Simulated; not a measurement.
Lv, configuration [Rn] 5f14 6d10 7s2 7p3.5 6f0.5 (fractional occupations, a model configuration).

All-electron calculation, scalar-relativistic Kohn-Sham, SCAN, spin-unpolarised, spherical densities, finite nucleus; meta-GGA in the generalised Kohn-Sham scheme; Fermi nuclear charge, rms radius 6.12 fm (estimated from 0.836 A^(1/3) + 0.57 fm). Program: a radial shooting solver on a logarithmic mesh with Libxc functionals.

Energy parts (hartree):
part                        energy
total                  -51652.8827
kinetic                 70734.3448
electron-nucleus      -139750.0289
Hartree                 18094.0630
exchange-correlation     -731.2616

Orbitals (lengths in bohr, moments of r in powers of bohr; <r^-3> diverges for s and p1/2; r(max) is where P^2 peaks):
orbital  occ.  eigenvalue (hartree)      <r^2>    r(max)      <r^-3>       <r>
1s          2             -7798.172  0.0001233  0.004745           -  0.009131
2s          2             -1619.144   0.001782   0.03185           -   0.03840
2p          6             -1182.520   0.001943   0.03031      138500   0.03965
3s          2             -438.9185    0.01170   0.09297           -    0.1008
3p          6             -322.8493    0.01455    0.1029       37070    0.1118
3d         10             -257.5428    0.01255   0.08575        3060    0.1037
4s          2             -128.4398    0.05223    0.2067           -    0.2150
4p          6             -90.92736    0.06785    0.2344       10940    0.2444
4d         10             -66.02175    0.07348    0.2376       857.2    0.2529
4f         14             -43.65738    0.06589    0.1999       200.7    0.2393
5s          2             -34.89164     0.1995    0.4103           -    0.4224
5p          6             -22.34839     0.2716    0.4752        3194    0.4922
5d         10             -13.11878     0.3444    0.5205       225.7    0.5519
6s          2              -7.11462     0.7936    0.8021           -    0.8446
5f         14              -4.77515     0.4723    0.5647       40.74    0.6395
6p          6              -3.60630      1.236    0.9749       687.3     1.053
6d         10              -1.10717      2.237     1.210       32.94     1.402
7s          2              -0.90808      4.307     1.747           -     1.960
7p        3.5              -0.30197      9.671     2.464       68.57     2.921
6f        0.5              -0.00919      894.5     28.73  0.00007564     28.90

The highest occupied level is 6f at -0.250 eV. Summed over all electrons, <r^2> = 535.6 bohr^2, which gives a Langevin (diamagnetic) susceptibility term of -424 x 10^-6 cm^3/mol.

Empty levels of this run are not shown, since the potential may be unsettled where no density lies.

Timing: the run behind this took 0.67 s of wall time on one thread of Arm Neoverse V2. The host was shared, so the time is rough.
